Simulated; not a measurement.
Ligand exchange: GaH2Br + SnH4 → GaH3 + SnH3Br

Species: GaH2Br `[GaH2][Br]`, singlet; SnH4 `[SnH4]`, singlet; GaH3 `[GaH3]`, singlet; SnH3Br `[Br][SnH3]`, singlet. The partners trade Br for H: Ga–Br and Sn–H bonds give way to Ga–H and Sn–Br.

Shapes, held fixed at every level: PBE0-D4/def2-TZVP. Programs: an electronic-structure code. The zero-point and thermal change to 298 K, harmonic and unscaled (PBE0-D4/def2-TZVP), is -0.6 kJ/mol.

Problem. Estimate ΔH(298 K) of this reaction.

Solution. The highest level, CCSD(T)/def2-TZVPP, gives ΔH(298 K) = +45.1 kJ/mol; the levels span +37.9 to +46.3. The column of differences is taken from that level and isn't an error. No measured value is set beside it here. For atoms past krypton def2 sets carry core potentials with scalar relativity. Relativity is left out for Br, Ga unless named. Correlated rows may include outer-core shells of Br, Ga, Sn, which these sets cover unevenly. Core time is wall time times threads, on shared x86 and Arm servers, and rough.

```csv
level,kind,ΔH(298 K) (kJ/mol),less CCSD(T)/def2-TZVPP,core time (sum over the molecules)
HF/def2-SVP,Hartree–Fock,+40.4,-4.7,–
SPW92/def2-TZVPP,LDA,+46.3,+1.2,4.6 s
PBE-D4/def2-TZVPP,GGA,+40.1,-5.0,8.9 s
BHLYP-D4/def2-TZVPP,global hybrid,+38.2,-6.9,10 s
PBE0-D4/def2-TZVPP,global hybrid,+40.1,-5.0,9.2 s
wB97X-V/def2-TZVPP,range-separated hybrid,+37.9,-7.2,28 s
CCSD(T)/def2-TZVPP,coupled cluster or CI,+45.1,0.0,58 s
```

Cost: 32 timed runs behind this (inputs of 4 to 5 atoms) needed 0.4 to 31 s of wall time each (median 1.5 s), on 2 threads of AMD EPYC 7R13 (where recorded). Of these: PBE-D4/def2-TZVPP single point (4 runs), 0.71 to 1.9 s each; PBE0-D4/def2-TZVP vibrational analysis (4 runs), 14 to 31 s each. The times give a sense of scale, and aren't a controlled comparison. Some hosts were shared with other jobs. The program was a development build.
